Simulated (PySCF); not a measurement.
Acid–base and redox partners of C1CCO1. Gas-phase values, no solvent. Strings in code marks are SMILES.

All values below come from TPSSh-D3(BJ)/def2-TZVP // B3LYP-D3(BJ)/def2-TZVP (PySCF). 

| species | dipole moment (D) |
|---|---|
| neutral parent (`C1COC1`) | 1.91 |
| proton added at O3 (`[OH+]1CCC1`) | – |
| H atom removed from C1 (`[CH]1COC1`) | ? |
| H atom removed from C2 (`[CH]1CCO1`) | 1.89 |

Q: Some entries are withheld; supply them.

A: 
- H atom removed from C1 (`[CH]1COC1`), dipole moment (D): 1.74
